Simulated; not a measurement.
Results of a calculation; reference values are marked as such.
Ga IV, configuration [Ar] 3d8 4f2 (not the ground configuration). Level of theory: scalar-relativistic Kohn-Sham, exchange-only B88, spin-polarised, spherical densities, finite nucleus; open shells are filled with parallel spins first; Fermi nuclear charge, rms radius 3.9973 fm (a radial shooting solver on a logarithmic mesh with Libxc functionals).

Normalised radial functions P(r) = r R(r), r in bohr:

```
   r/bohr * 3s down, o 3p down, + 4f up (the largest magnitude, 1.39, reaches the edge; | marks zero, & curves that meet)
 0.002865                             & *
 0.003283                             &  *
 0.003791                             &  *
 0.004378                             &  *
 0.005016                             &   *
 0.005793                             &   *
  0.00669                             &    *
 0.007726                             &    *
 0.008852                             &     *
  0.01022                             +o    *
  0.01181                             +o     *
  0.01353                             +o     *
  0.01562                             +o      *
  0.01804                             + o     *
  0.02067                             + o     *
  0.02387                             +  o    *
  0.02757                             +  o    *
  0.03158                             +   o   *
  0.03648                             +    o *
  0.04212                             +     &
  0.04826                             +   *  o
  0.05574                             + *      o
  0.06437                             &         o
  0.07375                          *  +          o
  0.08517                       *     +            o
  0.09836                    *        +            o
   0.1127                 *           +             o
   0.1301               *             +            o
   0.1503              *              +           o
   0.1736               *             +         o
   0.1989                  *          +     o
   0.2297                       *     + o
   0.2652                         o   &
   0.3039                   o         +      *
   0.3509             o               +             *
   0.4053        o                    +                   *
   0.4643     o                       +                        *
   0.5363   o                         |+                         *
   0.6193    o                        |+                         *
   0.7096      o                      |+                      *
   0.8195         o                   |+                  *
   0.9464             o               | +            *
    1.084                 o           |  +      *
    1.252                     o       |  +  *
    1.446                        o    |   &
    1.657                          o  | *   +
    1.913                            o|*     +
     2.21                            o*       +
    2.532                             &         +
    2.924                             &          +
    3.377                             &          +
      3.9                             &         +
    4.468                             &        +
     5.16                             &      +
    5.959                             &    +
    6.827                             &  +
    7.884                             & +
    9.106                             &+
    10.43                             &
    12.05                             &
```

3s down: eigenvalue -212.92 eV, 2 radial nodes at r = 0.0629, 0.266 bohr, <r> = 0.642 bohr, 90 % of the charge inside 0.957 bohr. 3p down: eigenvalue -163.24 eV, 1 radial node at r = 0.239 bohr, <r> = 0.662 bohr, 90 % of the charge inside 1.01 bohr. 4f up: eigenvalue -13.509 eV, 0 radial nodes, <r> = 3.73 bohr, 90 % of the charge inside 5.46 bohr.

The run behind this took 0.2 s (wall time) on one thread (processor not recorded).
